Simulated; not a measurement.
Reactions of C4H13ClO5W, SMILES `C[O][W]([OH])([Cl])([O]C)([O]C)[O]C`.

Computed with an electronic-structure code on PBE0-D4/def2-TZVP structures; ΔE is electronic, products minus reactants. CBS: MP2 limit from def2 TZ/QZ plus the TZ coupled-cluster correction, frozen cores. This one scheme is used for every species. Elements past krypton have def2 core potentials. For Ga, Ge, W outer-core shells are correlated without core-valence functions, which leaves a few kJ/mol of doubt a bond. Scalar relativity is left out up to krypton. Each species was taken in one conformer, which may not be the lowest.

Question: Order these by ΔE at CCSD(T)/CBS, lowest first. (An estimate is asked.)
A. `C[O][W]([OH])([Cl])([O]C)([O]C)[O]C` + H₂O → `C[O][W]([OH])([OH])([O]C)([O]C)[O]C` + HCl
B. `C[O][W]([OH])([Cl])([O]C)([O]C)[O]C` + `C[O][GeH]([F])[S]C` → `C[O][W]([OH])([F])([O]C)([O]C)[O]C` + `C[O][GeH]([Cl])[S]C`
C. `C[O][W]([OH])([Cl])([O]C)([O]C)[O]C` + `[OH][Ga]([F])[Cl]` → `C[O][W]([OH])([OH])([O]C)([O]C)[O]C` + `[F][Ga]([Cl])[Cl]`

Answer: B (-12.0 kJ/mol), C (+2.4 kJ/mol), A (+57.2 kJ/mol).

Largest T1 diagnostic: 0.021, for `C[O][W]([OH])([Cl])([O]C)([O]C)[O]C`.

Wall-clock times of runs on species here: PBE0-D4/def2-TZVP relaxation (9 runs), 0.65 s to 5.6 min each. They ran on 2 to 11 threads of AMD EPYC 7R13 (where recorded), plus one NVIDIA H100 GPU for 5 of the runs. Some shared hosts and GPUs; development build.
